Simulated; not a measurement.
A set of 12 reactions (substitution), with CCSD(T)/CBS values in kJ/mol:

```
                                                                                                               reaction     ΔE
`CC(C)(C)[NH][Ge]([F])([F])[F]` + `[NH2][Zr]([F])([F])[F]` → `CC(C)(C)[NH][Zr]([F])([F])[F]` + `[NH2][Ge]([F])([F])[F]`   -5.7
                                                    `[OH][AlH][CH2][GeH3]` + `O[SiH3]` → `[OH][AlH][CH2]O[SiH3]` + GeH₄  113.8
                                                                                 `OC(Cl)CF` + CH₃OH → `COC(O)Cl` + `CF`   16.1
                      `CC(C)[O][Sn][F]` + `[NH2][Sn]([Cl])([Cl])[Cl]` → `CC(C)[NH][Sn]([Cl])([Cl])[Cl]` + `[OH][Sn][F]`   -7.0
                                                                            `C=C(C=O)CCl` + `OCS` → `O=COCS` + `C=CCCl`  -34.9
                                                                      `CC(C)(N)O` + `NC[SiH3]` → `CNC[SiH3]` + `CC(N)O`   27.2
                                          `C#[C][Al]([OH])[CH2]F` + `[OH][GaH][F]` → `FC[O][GaH][F]` + `C#[C][AlH][OH]`   17.2
                                                                          `C/C=C\OC` + `O[AsH2]` → `CO[AsH2]` + `C=COC`   42.6
                                                                     `C=CCC=C` + `[OH][AlH2]` → `C=CC[O][AlH2]` + `C=C`   62.5
                                                                                `C=CCC=C` + `C#CO` → `C#COC=C` + `C=CC`   27.4
                                                                                    `C/C=C\OC` + H–F → `CO/C=C/F` + CH₄   55.7
                                                                     `O[CH2][GaH][Br]` + `OBO` → `OBOCO` + `[GaH2][Br]`   38.4
```

Isolated molecules relaxed with PBE0-D4/def2-TZVP; ΔE leaves out vibrations. CCSD(T)/CBS is the MP2 limit (def2-TZVPP, def2-QZVPP) plus CCSD(T) − MP2 in def2-TZVPP, frozen cores. This one scheme is used for every species. Double bonds are as drawn, so ΔE can hold a change between cis and trans. Functionals use def2-TZVPP. B3LYP here is the variant with VWN-RPA as its local correlation; programs differ in this. Elements past krypton have def2 core potentials. For As, Br, Ga, Ge, Sn, Zr outer-core shells are correlated without core-valence functions, which leaves a few kJ/mol of doubt a bond. Scalar relativity is left out up to krypton. Each species was taken in one conformer, which may not be the lowest. Close contacts that the SMILES don't draw, and that count in the energies: Ga···F 2.19 Å in `FC[O][GaH][F]`.

Question: Give the mean, mean absolute and largest difference (level minus CCSD(T)/CBS, kJ/mol) for: PBE-D4, r2SCAN-D4, PBE, PBE0, B3LYP, HF/def2-TZVPP, MP2/def2-TZVPP, SCS-MP2/def2-TZVPP, CCSD/def2-TZVPP, CCSD(T)/def2-TZVPP, MP2/def2-QZVPP, SCS-MP2/def2-QZVPP, HF/CBS(def2), CCSD/CBS(def2). (An estimate is asked.)

Answer: Computed: 
```json
{"level": "PBE-D4", "mean": "-5.0", "mean absolute": "6.6", "largest": "-17.2"}
{"level": "r2SCAN-D4", "mean": "-5.6", "mean absolute": "7.0", "largest": "-17.5"}
{"level": "PBE", "mean": "-5.3", "mean absolute": "7.4", "largest": "-18.9"}
{"level": "PBE0", "mean": "-3.5", "mean absolute": "5.3", "largest": "-12.3"}
{"level": "B3LYP", "mean": "-5.9", "mean absolute": "9.0", "largest": "-21.0"}
{"level": "HF/def2-TZVPP", "mean": "-7.4", "mean absolute": "10.9", "largest": "-23.7"}
{"level": "MP2/def2-TZVPP", "mean": "0.7", "mean absolute": "3.0", "largest": "7.8"}
{"level": "SCS-MP2/def2-TZVPP", "mean": "-2.1", "mean absolute": "2.6", "largest": "-6.5"}
{"level": "CCSD/def2-TZVPP", "mean": "-2.5", "mean absolute": "3.2", "largest": "-7.7"}
{"level": "CCSD(T)/def2-TZVPP", "mean": "-2.9", "mean absolute": "3.4", "largest": "-8.1"}
{"level": "MP2/def2-QZVPP", "mean": "2.4", "mean absolute": "3.7", "largest": "9.0"}
{"level": "SCS-MP2/def2-QZVPP", "mean": "-0.4", "mean absolute": "1.3", "largest": "3.0"}
{"level": "HF/CBS(def2)", "mean": "-7.4", "mean absolute": "10.8", "largest": "-24.4"}
{"level": "CCSD/CBS(def2)", "mean": "0.5", "mean absolute": "1.0", "largest": "1.7"}
```

The largest T1 diagnostic in the set is 0.018, for `[OH][Sn][F]` (customary mark 0.02).

CCSD(T)/CBS is a level of theory with its own doubt, and the functionals carry their triple-zeta basis error, so these figures describe this set and don't rank the functionals.

Wall times of runs on species here (2 to 19 atoms): PBE-D4/def2-TZVPP single point (46 runs), 0.2 to 13 s each on 2 to 5 threads, plus one NVIDIA H100 GPU for 4 of the runs; PBE0-D4/def2-TZVPP single point (46 runs), 0.15 to 12 s each on 2 to 5 threads, plus one NVIDIA H100 GPU for 4 of the runs; MP2/def2-QZVPP single point (36 runs), 4.3 to 58 s each on 2 to 5 threads, plus one NVIDIA H100 GPU for 5 of the runs; PBE0-D4/def2-TZVP relaxation (46 runs), 0.76 s to 2.3 min each on 2 to 5 threads, plus one NVIDIA H100 GPU for 4 of the runs; CCSD(T)/def2-TZVPP single point (46 runs), 0.25 s to 5.8 min each on 2 to 5 threads, plus one NVIDIA H100 GPU for 5 of the runs; PBE0-D4/def2-TZVP vibrational analysis (37 runs), 1.2 s to 8.9 min each on 2 to 4 threads, plus one NVIDIA H100 GPU for one of the runs. They ran on various AMD EPYC, Arm Neoverse and Intel Xeon processors (where recorded). Some hosts and some GPUs were shared, and the program was a development build.
